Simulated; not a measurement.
`C=C(F)BC`. The species carries charge 0 and has multiplicity 1.

```xyz
11

C     1.608    0.748    0.083
C     0.393    0.969    0.580
F     0.235    2.045    1.387
B    -0.870    0.108    0.326
C    -0.883   -1.156   -0.576
H     1.773   -0.101   -0.566
H     2.447    1.397    0.308
H    -1.883    0.456    0.864
H    -1.255   -2.010    0.003
H    -1.628   -1.019   -1.371
H     0.064   -1.437   -1.038
```

Task: What are the harmonic wavenumbers in cm⁻¹ at PBE0-D4/def2-TZVP (finite differences of forces, unscaled)? (Best estimate.)

Result: the program gave: 75, 96, 234, 383, 420, 458, 664, 728, 758, 898, 944, 949, 965, 1044, 1143, 1303, 1345, 1403, 1444, 1456, 1685, 2614, 3030, 3082, 3136, 3176, 3279.

Task: Is this a minimum?

Result: Yes, all 27 modes are real.

Task: Give the ideal-gas thermochemistry at 298.15 K and 1 bar (rigid rotor, harmonic oscillator; point group Cs, symmetry number 1).

Result: Zero-point energy 219.6 kJ/mol; H(298) − E = 238.7 kJ/mol; entropy 327.3 J/(mol·K), of which translation 162.2, rotation 107.8, vibration 57.3; G(298) − E = 141.1 kJ/mol. Modes under 100 cm⁻¹ are hindered rotations or soft bends, so the harmonic entropy is rough.

Task: And at 400, 500, 600, 800 and 1000 K?

Result: 
| T (K) | H − E (kJ/mol) | S (J/mol/K) | G − E (kJ/mol) |
| --- | --- | --- | --- |
| 400 | 249.8 | 359.2 | 106.2 |
| 500 | 262.8 | 388.1 | 68.8 |
| 600 | 277.5 | 414.8 | 28.6 |
| 800 | 310.9 | 462.6 | -59.2 |
| 1000 | 348.3 | 504.3 | -156.0 |

Task: Rotational constants (cm⁻¹)?

Result: 0.3255, 0.1112, 0.08413.

Wall-clock times of runs on this molecule (11 atoms): PBE0-D4/def2-TZVP relaxation, 9 s; PBE0-D4/def2-TZVP vibrational analysis, 59 s. They ran on 4 threads of Intel Xeon 6975P-C. The hosts were shared, and the program was a development build.
